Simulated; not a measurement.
Results of a calculation; reference values are marked as such.
Og, 118 electrons, occupied as [Rn] 5f14 6d10 7s2 7p5.5 6f0.5 (fractional occupations, a model configuration).

Code: a radial shooting solver on a logarithmic mesh with Libxc functionals. Model: scalar-relativistic Kohn-Sham, PBEsol, spin-unpolarised, spherical densities, point nucleus.

Energy parts (eV):
part                       energy
total                 -1482486.38
kinetic                2153782.87
electron-nucleus      -4128340.88
Hartree                 512460.05
exchange-correlation    -20388.43

Orbitals (lengths in bohr, moments of r in powers of bohr; <r^-3> diverges for s and p1/2):
\begin{tabular}{lrrrrr}
orbital & occ. & eigenvalue (eV) & <r^-3> & <1/r> & <r^4> \\ \hline
1s & 2 & -225992.6 & - & 229.7 & 4.154e-08 \\
2s & 2 & -47407.72 & - & 53.69 & 4.847e-06 \\
2p & 6 & -33519.70 & 151600 & 33.77 & 7.058e-06 \\
3s & 2 & -12868.76 & - & 18.51 & 0.0001773 \\
3p & 6 & -9204.771 & 40900 & 13.25 & 0.0003037 \\
3d & 10 & -7339.316 & 3265 & 11.78 & 0.0002507 \\
4s & 2 & -3792.943 & - & 7.966 & 0.003304 \\
4p & 6 & -2615.952 & 12160 & 6.064 & 0.006033 \\
4d & 10 & -1908.442 & 921.6 & 5.387 & 0.007384 \\
4f & 14 & -1281.749 & 216.2 & 5.005 & 0.006483 \\
5s & 2 & -1054.222 & - & 3.773 & 0.04580 \\
5p & 6 & -658.0870 & 3627 & 2.938 & 0.09193 \\
5d & 10 & -394.6806 & 247.6 & 2.519 & 0.1519 \\
5f & 14 & -158.1089 & 45.63 & 2.112 & 0.2945 \\
6s & 2 & -230.2415 & - & 1.769 & 0.6822 \\
6p & 6 & -115.4310 & 842.5 & 1.332 & 1.757 \\
6d & 10 & -39.6020 & 41.33 & 0.9998 & 5.583 \\
6f & 0.5 & -0.2777 & 0.00008617 & 0.03937 & 779400 \\
7s & 2 & -32.2329 & - & 0.7399 & 17.50 \\
7p & 5.5 & -10.2921 & 100.0 & 0.4810 & 93.78 \\
\end{tabular}

The highest occupied level is 6f at -0.278 eV. Summed over all electrons, <r^2> = 484.8 bohr^2, which gives a Langevin (diamagnetic) susceptibility term of -384 x 10^-6 cm^3/mol. The density falls to 0.001 e/bohr^3 at r = 4.61 bohr.

Cost: the run behind this needed 0.57 s of wall time on one thread (processor not recorded).
